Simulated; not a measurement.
# Nudged elastic band run: FGeH₇O₂Si

input.yaml

```yaml
crystal:
  periodic: [false, false, false]
  atoms:
    - { symbol: Ge, position_ang: [-0.534365, 0.507975, -0.077803] }
    - { symbol: O, position_ang: [-0.853482, 0.704146, 1.622684] }
    - { symbol: H, position_ang: [-0.20307, 0.313003, 2.205269] }
    - { symbol: F, position_ang: [1.007455, 1.173251, -0.431247] }
    - { symbol: H, position_ang: [-1.612572, 1.223501, -0.861973] }
    - { symbol: O, position_ang: [-0.305196, -1.180221, -0.493528] }
    - { symbol: H, position_ang: [-1.074221, -1.739582, -0.400543] }
    - { symbol: Si, position_ang: [1.659372, -2.767113, 1.43324] }
    - { symbol: H, position_ang: [0.534576, -3.637802, 1.022034] }
    - { symbol: H, position_ang: [2.46067, -2.343531, 0.267953] }
    - { symbol: H, position_ang: [2.518162, -3.522228, 2.377484] }
    - { symbol: H, position_ang: [1.12727, -1.583301, 2.15383] }
basis:
  gaussian: { orbitals: def2-SVP }
hamiltonian:
  xc: { name: BHLYP }
neb:
  order_check: false
  images: 5
  f_tol: 0.05
  max_iterations: 60
  final_atoms:
    - { symbol: Ge, position_ang: [0.46777078, -0.32688979, -0.13143207] }
    - { symbol: O, position_ang: [-0.4366614, -0.60898838, 2.4674565] }
    - { symbol: H, position_ang: [-1.20732305, -0.79483081, 1.92070152] }
    - { symbol: F, position_ang: [0.68084088, -0.29747113, -1.86540098] }
    - { symbol: H, position_ang: [0.68404723, 1.12485517, 0.28854264] }
    - { symbol: O, position_ang: [-1.25966287, -0.76489957, -0.01581473] }
    - { symbol: H, position_ang: [-1.75078947, -0.57112911, -0.81219104] }
    - { symbol: Si, position_ang: [1.79369237, -2.06232729, 0.80573735] }
    - { symbol: H, position_ang: [0.89598194, -3.1828066, 1.16716931] }
    - { symbol: H, position_ang: [2.79648274, -2.53899631, -0.17419366] }
    - { symbol: H, position_ang: [2.48542987, -1.55776392, 2.01141541] }
    - { symbol: H, position_ang: [-0.42521001, -1.27065426, 3.15540974] }
  initial_path:
    images:
      - { positions_ang: [[-0.534365, 0.507975, -0.077803], [-0.853482, 0.704146, 1.622684], [-0.20307, 0.313003, 2.205269], [1.007455, 1.173251, -0.431247], [-1.612572, 1.223501, -0.861973], [-0.305196, -1.180221, -0.493528], [-1.074221, -1.739582, -0.400543], [1.659372, -2.767113, 1.43324], [0.534576, -3.637802, 1.022034], [2.46067, -2.343531, 0.267953], [2.518162, -3.522228, 2.377484], [1.12727, -1.583301, 2.15383]] }
      - { positions_ang: [[-0.36206018, 0.34039593, -0.04606286], [-0.58668958, 0.45500969, 1.79397687], [-0.45534694, 0.08955769, 2.28729728], [1.1967403, 0.80277528, -0.45886976], [-1.33299121, 1.2359524, -0.73564184], [-0.47023425, -1.26937802, -0.53523363], [-1.13434903, -1.80749745, -0.22200211], [1.56896812, -2.52581084, 1.22799863], [0.55827169, -3.51352327, 0.89940231], [2.50994966, -2.27489897, 0.18585484], [2.2580167, -2.97299502, 2.32666311], [0.97432371, -1.41148942, 2.09401716]] }
      - { positions_ang: [[-0.18975537, 0.17281687, -0.01432273], [-0.31989715, 0.20587338, 1.96526975], [-0.70762387, -0.13388763, 2.36932556], [1.3860256, 0.43229956, -0.48649251], [-1.05341043, 1.24840381, -0.60931067], [-0.63527249, -1.35853505, -0.57693927], [-1.19447707, -1.87541291, -0.04346123], [1.47856425, -2.28450868, 1.02275726], [0.58196738, -3.38924454, 0.77677061], [2.55922933, -2.20626694, 0.10375669], [1.99787139, -2.42376203, 2.27584223], [0.82137742, -1.23967784, 2.03420431]] }
      - { positions_ang: [[-0.01745055, 0.0052378, 0.01741741], [-0.05310473, -0.04326292, 2.13656262], [-0.95990081, -0.35733294, 2.45135384], [1.5753109, 0.06182385, -0.51411527], [-0.77382964, 1.26085521, -0.48297951], [-0.80031074, -1.44769207, -0.6186449], [-1.2546051, -1.94332836, 0.13507966], [1.38816037, -2.04320652, 0.81751589], [0.60566308, -3.26496582, 0.65413892], [2.60850899, -2.13763491, 0.02165853], [1.73772609, -1.87452905, 2.22502134], [0.66843113, -1.06786626, 1.97439147]] }
      - { positions_ang: [[0.14428989, -0.1054714, -0.03219909], [-0.18095695, -0.23183808, 2.24686058], [-1.04237489, -0.50316556, 2.27446974], [1.27715422, -0.05794115, -0.96454384], [-0.28787068, 1.21552187, -0.22580546], [-0.95342811, -1.22009457, -0.41770151], [-1.41999989, -1.48592861, -0.18067724], [1.52333771, -2.04958011, 0.81358971], [0.70243603, -3.23757941, 0.82514905], [2.67116691, -2.27142204, -0.04362553], [1.98696068, -1.76894067, 2.15381937], [0.30388408, -1.13546226, 2.36806422]] }
      - { positions_ang: [[0.30603033, -0.2161806, -0.08181558], [-0.30880918, -0.42041323, 2.35715854], [-1.12484897, -0.64899819, 2.09758563], [0.97899755, -0.17770614, -1.41497241], [0.19808827, 1.17018852, 0.03136859], [-1.10654549, -0.99249707, -0.21675812], [-1.58539468, -1.02852886, -0.49643414], [1.65851504, -2.0559537, 0.80966353], [0.79920899, -3.210193, 0.99615918], [2.73382482, -2.40520918, -0.1089096], [2.23619527, -1.6633523, 2.08261739], [-0.06066296, -1.20305826, 2.76173698]] }
      - { positions_ang: [[0.46777078, -0.32688979, -0.13143207], [-0.4366614, -0.60898838, 2.4674565], [-1.20732305, -0.79483081, 1.92070152], [0.68084088, -0.29747113, -1.86540098], [0.68404723, 1.12485517, 0.28854264], [-1.25966287, -0.76489957, -0.01581473], [-1.75078947, -0.57112911, -0.81219104], [1.79369237, -2.06232729, 0.80573735], [0.89598194, -3.1828066, 1.16716931], [2.79648274, -2.53899631, -0.17419366], [2.48542987, -1.55776392, 2.01141541], [-0.42521001, -1.27065426, 3.15540974]] }
```

Run as:

```bash
$ dft run input.yaml --threads 4 --pin off --max-ram 5120MiB --backend cpu --events-out ev --progress --plain --runs-dir out
```

Output, in part (warnings, iteration lines, the closing report on the highest movable image, with atoms numbered from 0):

```
NEB end point (image 0): max|allowed force component| = 2.374e-2 eV/Å (the criterion of neb.relax_end_points is 1.000e-2)
NEB end point (image 6): max|allowed force component| = 1.508e-2 eV/Å (the criterion of neb.relax_end_points is 1.000e-2)
NEB iter   1: max|band force component| = 9.623e1 eV/Å  barrier→ = 16.8822 eV  barrier← = 16.7267 eV  Δτ_max = 0.2000 Å  (189 SCF iters)
NEB iter   2: max|band force component| = 1.370e1 eV/Å  barrier→ = 3.8605 eV  barrier← = 3.7050 eV  Δτ_max = 0.2000 Å  (177 SCF iters)
NEB iter   3: max|band force component| = 8.957e0 eV/Å  barrier→ = 3.3404 eV  barrier← = 3.1850 eV  Δτ_max = 0.2000 Å  (152 SCF iters)
NEB iter   4: max|band force component| = 4.092e0 eV/Å  barrier→ = 3.0958 eV  barrier← = 2.9403 eV  Δτ_max = 0.2000 Å  (151 SCF iters)
NEB iter   5: max|band force component| = 3.037e0 eV/Å  barrier→ = 2.5147 eV  barrier← = 2.3592 eV  Δτ_max = 0.2000 Å  (154 SCF iters)
NEB iter   6: max|band force component| = 1.922e0 eV/Å  barrier→ = 2.0069 eV  barrier← = 1.8514 eV  Δτ_max = 0.2000 Å  (153 SCF iters)
NEB iter   7: max|band force component| = 1.221e0 eV/Å  barrier→ = 1.6719 eV  barrier← = 1.5164 eV  Δτ_max = 0.2000 Å  (152 SCF iters)
NEB iter   8: max|band force component| = 1.571e0 eV/Å  barrier→ = 1.4641 eV  barrier← = 1.3086 eV  Δτ_max = 0.1000 Å  (156 SCF iters)
NEB iter   9: max|band force component| = 1.012e0 eV/Å  barrier→ = 1.4817 eV  barrier← = 1.3263 eV  Δτ_max = 0.0983 Å  (150 SCF iters)
NEB iter  10: max|band force component| = 6.426e-1 eV/Å  barrier→ = 1.4622 eV  barrier← = 1.3067 eV  Δτ_max = 0.0995 Å  (150 SCF iters)
NEB iter  11: max|band force component| = 5.638e-1 eV/Å  barrier→ = 1.4696 eV  barrier← = 1.3142 eV  Δτ_max = 0.1002 Å  (152 SCF iters)
NEB iter  12: max|band force component| = 6.894e-1 eV/Å  barrier→ = 1.5415 eV  barrier← = 1.3860 eV  CI = image 3  Δτ_max = 0.1004 Å  (152 SCF iters)
NEB iter  13: max|band force component| = 6.311e-1 eV/Å  barrier→ = 1.5433 eV  barrier← = 1.3878 eV  CI = image 3  Δτ_max = 0.1016 Å  (154 SCF iters)
NEB iter  14: max|band force component| = 8.800e-1 eV/Å  barrier→ = 1.5503 eV  barrier← = 1.3948 eV  CI = image 3  Δτ_max = 0.1976 Å  (152 SCF iters)
NEB iter  15: max|band force component| = 1.787e0 eV/Å  barrier→ = 1.7980 eV  barrier← = 1.6426 eV  CI = image 3  Δτ_max = 0.1989 Å  (151 SCF iters)
NEB iter  16: max|band force component| = 2.027e0 eV/Å  barrier→ = 2.0070 eV  barrier← = 1.8515 eV  CI = image 3  Δτ_max = 0.2000 Å  (152 SCF iters)
NEB iter  17: max|band force component| = 2.116e0 eV/Å  barrier→ = 2.2294 eV  barrier← = 2.0739 eV  CI = image 3  Δτ_max = 0.2000 Å  (152 SCF iters)
NEB iter  18: max|band force component| = 2.163e0 eV/Å  barrier→ = 2.6103 eV  barrier← = 2.4548 eV  CI = image 3  Δτ_max = 0.2000 Å  (151 SCF iters)
NEB iter  19: max|band force component| = 2.638e0 eV/Å  barrier→ = 3.0755 eV  barrier← = 2.9200 eV  CI = image 3  Δτ_max = 0.1976 Å  (153 SCF iters)
NEB iter  20: max|band force component| = 2.132e0 eV/Å  barrier→ = 3.3960 eV  barrier← = 3.2406 eV  CI = image 3  Δτ_max = 0.1939 Å  (152 SCF iters)
NEB iter  21: max|band force component| = 2.046e0 eV/Å  barrier→ = 3.2052 eV  barrier← = 3.0497 eV  CI = image 3  Δτ_max = 0.2000 Å  (151 SCF iters)
NEB iter  22: max|band force component| = 1.676e0 eV/Å  barrier→ = 3.0031 eV  barrier← = 2.8476 eV  CI = image 3  Δτ_max = 0.1991 Å  (151 SCF iters)
NEB iter  23: max|band force component| = 9.351e-1 eV/Å  barrier→ = 2.8762 eV  barrier← = 2.7208 eV  CI = image 3  Δτ_max = 0.1769 Å  (152 SCF iters)
NEB iter  24: max|band force component| = 5.576e-1 eV/Å  barrier→ = 2.8279 eV  barrier← = 2.6724 eV  CI = image 3  Δτ_max = 0.2000 Å  (154 SCF iters)
NEB iter  25: max|band force component| = 3.517e-1 eV/Å  barrier→ = 2.8000 eV  barrier← = 2.6445 eV  CI = image 3  Δτ_max = 0.1677 Å  (150 SCF iters)
NEB iter  26: max|band force component| = 4.923e-1 eV/Å  barrier→ = 2.8075 eV  barrier← = 2.6520 eV  CI = image 3  Δτ_max = 0.0840 Å  (152 SCF iters)
NEB iter  27: max|band force component| = 1.802e-1 eV/Å  barrier→ = 2.7785 eV  barrier← = 2.6230 eV  CI = image 3  Δτ_max = 0.1660 Å  (154 SCF iters)
NEB iter  28: max|band force component| = 2.071e-1 eV/Å  barrier→ = 2.7727 eV  barrier← = 2.6172 eV  CI = image 3  Δτ_max = 0.0838 Å  (153 SCF iters)
NEB iter  29: max|band force component| = 7.049e-2 eV/Å  barrier→ = 2.7709 eV  barrier← = 2.6154 eV  CI = image 3  Δτ_max = 0.1221 Å  (157 SCF iters)
NEB iter  30: max|band force component| = 1.404e-1 eV/Å  barrier→ = 2.7687 eV  barrier← = 2.6132 eV  CI = image 3  Δτ_max = 0.0475 Å  (159 SCF iters)
NEB iter  31: max|band force component| = 1.144e-1 eV/Å  barrier→ = 2.7664 eV  barrier← = 2.6110 eV  CI = image 3  Δτ_max = 0.0494 Å  (157 SCF iters)
NEB iter  32: max|band force component| = 8.904e-2 eV/Å  barrier→ = 2.7644 eV  barrier← = 2.6090 eV  CI = image 3  Δτ_max = 0.0615 Å  (158 SCF iters)
NEB iter  33: max|band force component| = 7.896e-2 eV/Å  barrier→ = 2.7633 eV  barrier← = 2.6079 eV  CI = image 3  Δτ_max = 0.0614 Å  (158 SCF iters)
NEB iter  34: max|band force component| = 1.125e-1 eV/Å  barrier→ = 2.7643 eV  barrier← = 2.6088 eV  CI = image 3  Δτ_max = 0.0307 Å  (158 SCF iters)
NEB iter  35: max|band force component| = 1.018e-1 eV/Å  barrier→ = 2.7605 eV  barrier← = 2.6050 eV  CI = image 3  Δτ_max = 0.0307 Å  (144 SCF iters)
NEB iter  36: max|band force component| = 6.576e-2 eV/Å  barrier→ = 2.7603 eV  barrier← = 2.6048 eV  CI = image 3  Δτ_max = 0.0307 Å  (150 SCF iters)
NEB iter  37: max|band force component| = 5.109e-2 eV/Å  barrier→ = 2.7602 eV  barrier← = 2.6048 eV  CI = image 3  Δτ_max = 0.0307 Å  (143 SCF iters)
NEB iter  38: max|band force component| = 4.120e-2 eV/Å  barrier→ = 2.7601 eV  barrier← = 2.6046 eV  CI = image 3  Δτ_max = 0.0000 Å  (275 SCF iters)
Total energy: -71301.25141661 eV, -2620.2726598364 hartree
Atom 0 at    -0.234512    -0.062049     0.012081 Å, force     0.014591    -0.011280     0.023197 eV/Å
Atom 1 at     0.106901     0.331850     1.889283 Å, force     0.012955     0.016768    -0.028032 eV/Å
Atom 2 at    -0.620448     0.471752     2.509694 Å, force     0.004750    -0.013089     0.009496 eV/Å
Atom 3 at     1.186739     0.128116    -0.938764 Å, force    -0.004946     0.000018     0.000522 eV/Å
Atom 4 at    -1.060711     1.178987    -0.261641 Å, force    -0.002822     0.000920    -0.000279 eV/Å
Atom 5 at    -1.301352    -1.382797    -0.364917 Å, force    -0.007742    -0.002037    -0.010782 eV/Å
Atom 6 at    -0.885891    -2.245506    -0.325734 Å, force    -0.000125     0.001955    -0.001158 eV/Å
Atom 7 at     1.519848    -2.269179     1.144029 Å, force     0.006781    -0.000979    -0.004050 eV/Å
Atom 8 at     1.011557    -3.089816    -0.005936 Å, force     0.001602     0.000670     0.001391 eV/Å
Atom 9 at     2.978154    -2.110262     0.898819 Å, force     0.001001    -0.001697    -0.000248 eV/Å
Atom 10 at     1.384318    -3.198804     2.308081 Å, force    -0.002323    -0.000331    -0.000951 eV/Å
Atom 11 at     0.639995    -0.604195     1.952406 Å, force    -0.023722     0.009081     0.010893 eV/Å
Dipole moment:    -0.659375     0.495947     0.513780 e Å
```

The run converged. A structure lower than the first end lies on the path between it and the top, so the climb from that side starts below the end, which may itself be a saddle point or a shallow side well. Neighbouring images differ by up to 2.8 eV, so the band resolves the path poorly. A vibrational analysis at the climbing image gives one clearly imaginary mode, 730i cm⁻¹: a first-order saddle point. The orbitals stay closed-shell, which can raise the energy where a bond breaks towards radicals; this wasn't checked here.

Final band (atoms are numbered from 1 in the order of the input):

```tsv
image	path coordinate (Å)	energy (eV)	Ge1–O2 (Å)	Si8–H12 (Å)	Ge1–Si8 (Å)
0	0.00	0.00	1.74	1.48	4.22
1	1.80	-0.01	1.75	1.48	4.19
2	3.60	-0.01	1.74	1.48	3.89
3	5.40	2.76	1.95	2.05	3.04
4	7.69	0.53	2.70	2.95	2.39
5	9.98	0.19	2.66	3.43	2.38
6	12.27	0.16	2.77	3.33	2.38
```

Run time: 2.8 min on 4 threads of AMD EPYC 9R45 96-Core Processor (Zen 5) (shared host), peak memory 0.38 GiB.
